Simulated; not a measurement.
Reactions of AlFGeH$_{6}$Si, SMILES `F[SiH2][AlH][GeH3]`.

Program: an electronic-structure code. Geometries: PBE0-D4/def2-TZVP. ΔE: electronic, gas phase. CCSD(T)/CBS is the MP2 limit (def2-TZVPP, def2-QZVPP) plus CCSD(T) − MP2 in def2-TZVPP, frozen cores. This one scheme is used for every species, atoms too. Functionals use def2-TZVPP. B3LYP here is the variant with VWN-RPA as its local correlation; programs differ in this. No spin–orbit coupling; open shells (•) take unrestricted orbitals. Spin–orbit coupling would lower the free atoms: a little for Al, F, Si; clearly for Ge. For Ge outer-core shells are correlated without core-valence functions, so the limit isn't a true one: a few kJ/mol of doubt a bond, and 10 to 20 or more in all where bonds break to atoms. Scalar relativity is left out up to krypton. One conformer a species, not always the lowest.

```tsv
reaction	CCSD(T)/CBS(def2) (kJ/mol)
`F[SiH2][AlH][GeH3]` + `N[SiH3]` → `[AlH2][GeH3]` + `N[SiH2][SiH2]F`	9
`F[SiH2][AlH][GeH3]` + H₂ → `[AlH2][GeH3]` + `F[SiH3]`	?
`F[SiH2][AlH][GeH3]` → Al• + F• + Ge• + 6 H• + Si•	?
`F[SiH2][AlH][GeH3]` + `[F][GeH3]` → `F[SiH2][GeH3]` + `[F][AlH][GeH3]`	-156
`F[SiH2][AlH][GeH3]` + fluoromethane → `F[CH2][AlH][GeH3]` + `F[SiH3]`	16
`F[SiH2][AlH][GeH3]` + `CC(O)=S` → `CC(=S)[O][GeH3]` + `F[SiH2][AlH2]`	37
`F[SiH2][AlH][GeH3]` + `C#C[SiH2]S` → `C#[C][AlH][GeH3]` + `F[SiH2][SiH2]S`	-29
`F[SiH2][AlH][GeH3]` + `CSS` → `S[S][GeH3]` + `[CH3][AlH][SiH2]F`	?
`F[SiH2][AlH][GeH3]` + `OC1BC1` → `OC1([SiH2]F)BC1` + `[AlH2][GeH3]`	-18
`F[SiH2][AlH][GeH3]` + `CS[SiH2]BO` → `C[S][AlH][GeH3]` + `OB[SiH2][SiH2]F`	-76
```

Q: Fill in the missing values. (Estimate.)

A: Computed: `F[SiH2][AlH][GeH3]` + H₂ → `[AlH2][GeH3]` + `F[SiH3]`: -22.7 kJ/mol; `F[SiH2][AlH][GeH3]` → Al• + F• + Ge• + 6 H• + Si•: +2820.7 kJ/mol; `F[SiH2][AlH][GeH3]` + `CSS` → `S[S][GeH3]` + `[CH3][AlH][SiH2]F`: -54.0 kJ/mol.

Largest T1 diagnostic: 0.018, for Al•.

Wall times of runs on species here (2 to 12 atoms): PBE0-D4/def2-TZVPP single point (25 runs), 0.05 to 17 s each; MP2/def2-QZVPP single point (21 runs), 7.5 to 69 s each; PBE0-D4/def2-TZVP relaxation (25 runs), 0.15 s to 2.3 min each; PBE0-D4/def2-TZVP vibrational analysis (19 runs), 0.15 s to 4.2 min each. They ran on 2 to 4 threads of various AMD EPYC, Arm Neoverse and Intel Xeon processors (where recorded). Some hosts were shared with other jobs. The program was a development build.
